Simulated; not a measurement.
Ideal-gas functions of BClH₃OSi, SMILES `[SiH3]O[B]Cl` radical at 500 K and 1 bar, from a frequency run at PBE0-D4/def2-TZVP.

Molar mass 93.37 g/mol, point group Cs (symmetry number 1), electronic degeneracy 2, moments of inertia 10.223, 331.792, 336.046 u Å². Harmonic wavenumbers (cm⁻¹, unscaled): 63, 90, 114, 310, 698, 723, 765, 867, 949, 953, 960, 1418, 2251, 2264, 2266.

Use S(trans) = R[1.5 ln M + 2.5 ln T − 1.1517]; rotational temperatures θ = 24.2544 K / I; S(rot) = R[ln(√π/σ · √(T³/θAθBθC)) + 1.5]; for each mode x = 1.438777 ν̃/T, S = R[x/(eˣ − 1) − ln(1 − e⁻ˣ)] and H = RT x/(eˣ − 1); 1 cm⁻¹ = 0.0119627 kJ/mol; R = 8.31446 J/(mol·K).

**Question.** By hand: the entropy, in J/(mol·K).

**Answer.** Translation 176.2. Rotation: θ = 2.3725, 0.0731, 0.0722 K, giving 112.9. Vibration, mode by mode: 22.52, 19.57, 17.62, 9.53, 3.79, 3.58, 3.25, 2.58, 2.14, 2.12, 2.09, 0.72, 0.10, 0.09, 0.09, in all 89.8. Electronic 5.8. Sum 384.7 J/(mol·K).

**Question.** By hand: H − E and G − E in kJ/mol, counted from the electronic energy.

**Answer.** Zero-point energy ½ × 14691 × 0.0119627 = 87.9; thermal vibration 20.9; translation, rotation and pV give 4 RT = 16.6. H − E = 125.4 kJ/mol, and G − E = 125.4 − 500 × 384.7/1000 = -66.9 kJ/mol.

Vibration gives 23 % of the entropy, 59.7 J/(mol·K) of it from the modes under 150 cm⁻¹: soft modes count most, and the harmonic formula is weakest for them. The sum counts one conformer and one mirror image; others add a mixing term.

Wall times of runs on this molecule (7 atoms): PBE0-D4/def2-TZVP relaxation, 44 s; PBE0-D4/def2-TZVP vibrational analysis, 2.2 min. They ran on 2 threads (processor not recorded). The program was a development build.
